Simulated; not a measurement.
All-electron atom: Sg3+ in [Rn] 5f12 6d5 (not the ground configuration). All-electron calculation, scalar-relativistic Kohn-Sham, BLYP, spin-polarised, spherical densities, finite nucleus; open shells are filled with parallel spins first (spin-orbit coupling, left out, can overturn this in heavy ions); Fermi nuclear charge, rms radius 5.97 fm (estimated from 0.836 A^(1/3) + 0.57 fm). Program: a radial shooting solver on a logarithmic mesh with Libxc functionals.

Normalised radial functions P(r) = r R(r), r in bohr:

```
   r/bohr * 6s down, o 6p up, + 6d up (the largest magnitude, 1.19, reaches the edge; | marks zero, & curves that meet)
  0.00248                             &   *
 0.003361                             +o  *
 0.004519                             +o  *
 0.006124                             +o *
   0.0083                             + &
  0.01116                             &  o
  0.01512                           * +   o
   0.0205                        *    |+   o
  0.02756                       *     | +  o
  0.03735                         *   |  &
  0.05062                             &   +
  0.06805                        o    |    +*
  0.09223                       o     |   +   *
    0.125                          o  +*
    0.168                    *    +   |    o
   0.2278                    *  +     |        o
   0.3062                           + |o   *
    0.415                  o          |     +         *
   0.5624                   o         |  *     +
   0.7562          *                  | +    o
    1.025  *                +         |                     o
    1.389           &                 |                     o
    1.867           +          *      |            o
    2.531                 +          *|    o
     3.43                        +    *o
    4.611                            +&
    6.249                             &
```

6s down: eigenvalue -125.72 eV, 5 radial nodes at r = 0.0116, 0.0497, 0.129, 0.280, 0.588 bohr, <r> = 1.06 bohr, 90 % of the charge inside 1.49 bohr. 6p up: eigenvalue -75.201 eV, 4 radial nodes at r = 0.0490, 0.139, 0.312, 0.679 bohr, <r> = 1.32 bohr, 90 % of the charge inside 1.88 bohr. 6d up: eigenvalue -33.343 eV, 3 radial nodes at r = 0.128, 0.329, 0.790 bohr, <r> = 1.85 bohr, 90 % of the charge inside 2.73 bohr.

The calculation behind this needed 0.34 s of wall time on one thread (processor not recorded).
